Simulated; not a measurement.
Reaction (ligand exchange at the Si–N bond): `C[N]([GeH3])[Si](C)(C)C` + `BN[SiH2]C` → `BN([SiH2]C)[Si](C)(C)C` + `C[NH][GeH3]`

Computed with an electronic-structure code on PBE0-D4/def2-TZVP structures; ΔE is electronic, products minus reactants. CCSD(T)/CBS adds triple-zeta CCSD(T) − MP2 to the extrapolated MP2 energy (def2 sets, frozen cores). This one scheme is used for every species. Functionals use def2-TZVPP. B3LYP here is the variant with VWN-RPA as its local correlation; programs differ in this. For Ge outer-core shells are correlated without core-valence functions, which leaves a few kJ/mol of doubt a bond. Scalar relativity is left out up to krypton. Each species was taken in one conformer, which may not be the lowest.

`C[N]([GeH3])[Si](C)(C)C`:

```xyz
22

C    -0.976   -0.059    1.926
N    -0.204   -0.609    0.821
Ge    0.741   -2.122    1.251
Si    0.008    0.385   -0.585
C     0.795    2.022   -0.119
C     1.099   -0.495   -1.822
C    -1.660    0.730   -1.367
H    -1.678    0.703    1.571
H    -0.350    0.413    2.696
H    -1.577   -0.832    2.418
H     1.920   -1.796    2.198
H     1.275   -2.787   -0.024
H    -0.227   -3.063    1.996
H     0.194    2.558    0.621
H     1.790    1.871    0.307
H     0.898    2.673   -0.992
H     0.674   -1.451   -2.138
H     2.103   -0.682   -1.434
H     1.202    0.133   -2.712
H    -2.341    1.239   -0.680
H    -2.140   -0.200   -1.684
H    -1.547    1.370   -2.247
```

`BN[SiH2]C`:

Cartesian coordinates in Å:
```
B -2.102 -0.268 0.603
N -0.764 -0.671 0.608
Si 0.642 0.361 0.474
C 1.459 0.202 -1.194
H -2.972 -1.089 0.685
H -2.356 0.900 0.514
H -0.592 -1.664 0.686
H 1.614 -0.032 1.533
H 0.177 1.749 0.710
H 2.346 0.840 -1.248
H 1.774 -0.827 -1.382
H 0.774 0.500 -1.990
```

`BN([SiH2]C)[Si](C)(C)C`:

```xyz
24

B     0.926   -0.232   -2.007
N     0.291   -0.421   -0.769
Si    0.620   -1.953    0.028
C     2.307   -1.959    0.817
Si   -0.743    0.789    0.002
C    -0.660    2.404   -0.925
C    -2.500    0.152    0.021
C    -0.132    1.037    1.754
H     0.797    0.785   -2.627
H     1.619   -1.110   -2.454
H    -0.421   -2.153    1.075
H     0.502   -3.056   -0.959
H     3.082   -1.804    0.062
H     2.500   -2.914    1.313
H     2.390   -1.163    1.561
H    -1.042    2.311   -1.943
H    -1.269    3.147   -0.402
H     0.362    2.786   -0.983
H    -2.865   -0.005   -0.997
H    -2.576   -0.797    0.556
H    -3.166    0.867    0.511
H     0.899    1.400    1.760
H    -0.749    1.777    2.271
H    -0.171    0.112    2.335
```

`C[NH][GeH3]`:

Z-matrix (Å, degrees):
```
C
N 1 1.450
H 1 1.100 2 114.8
H 1 1.094 2 110.2 3 121.9
H 1 1.094 2 109.5 3 -120.8
Ge 2 1.838 1 118.0 3 67.0
H 2 1.010 1 111.6 3 -66.0
H 6 1.549 2 113.3 1 -56.3
H 6 1.536 2 107.2 1 -177.3
H 6 1.537 2 107.0 1 63.0
```

```json
{"level": "BLYP-D4", "ΔE (kJ/mol)": "7.2", "difference from CCSD(T)/CBS": "-0.3"}
{"level": "B97M-V", "ΔE (kJ/mol)": "6.1", "difference from CCSD(T)/CBS": "-1.4"}
{"level": "PBE0-D4", "ΔE (kJ/mol)": "5.8", "difference from CCSD(T)/CBS": "-1.7"}
{"level": "B3LYP-D4", "ΔE (kJ/mol)": "7.3", "difference from CCSD(T)/CBS": "-0.2"}
{"level": "CAM-B3LYP-D4", "ΔE (kJ/mol)": "8.5", "difference from CCSD(T)/CBS": "1.0"}
{"level": "ωB97X-V", "ΔE (kJ/mol)": "7.1", "difference from CCSD(T)/CBS": "-0.4"}
{"level": "revPBE", "ΔE (kJ/mol)": "8.5", "difference from CCSD(T)/CBS": "1.0"}
{"level": "RPA@PBE/def2-TZVPP", "ΔE (kJ/mol)": "9.5", "difference from CCSD(T)/CBS": "2.0"}
{"level": "HF/def2-SVP", "ΔE (kJ/mol)": "12.1", "difference from CCSD(T)/CBS": "4.6"}
{"level": "HF/def2-QZVPP", "ΔE (kJ/mol)": "9.8", "difference from CCSD(T)/CBS": "2.3"}
{"level": "CCSD(T)/CBS", "ΔE (kJ/mol)": "7.5", "difference from CCSD(T)/CBS": "0"}
```

Largest T1 diagnostic among the species: 0.012.

The D4 term adds −3.2 kJ/mol with B3LYP and −2.0 kJ/mol with PBE0; it sums over pairs of atoms, weighted by their polarisabilities, and B3LYP, whose exchange is more repulsive, gets the larger term. Leaving LDA and LC-ωPBE aside and taking each functional with its dispersion term where it has one, the values, not all of them listed here, spread over 5.4 kJ/mol, from revPBE-D4 to B2PLYP.

CCSD(T)/CBS has its own doubt, a few kJ/mol and more with outer-core shells, so smaller differences from it don't rank the levels.

Wall times of runs on species here (10 to 24 atoms): revPBE-D4/def2-TZVPP single point (4 runs), 2.8 to 12 s each on 2 to 5 threads, plus one NVIDIA H100 GPU for 2 of the runs; PBE0-D4/def2-TZVPP single point (4 runs), 4 to 13 s each on 2 to 5 threads, plus one NVIDIA H100 GPU for 2 of the runs; LC-wPBE/def2-TZVPP single point (3 runs), 4.2 to 41 s each on 2 to 5 threads, plus one NVIDIA H100 GPU for 2 of the runs; wB97X-V/def2-TZVPP single point (4 runs), 9.5 to 13 s each on 2 to 5 threads, plus one NVIDIA H100 GPU for 2 of the runs; CCSD(T)/def2-QZVPP single point, 17 s on one NVIDIA H100 GPU, with 2 threads; PBE0-D4/def2-TZVP vibrational analysis (2 runs), 2.8 to 3.8 min each on 2 threads. The processor was AMD EPYC 7R13 (where recorded). Some hosts and some GPUs were shared, and the program was a development build.
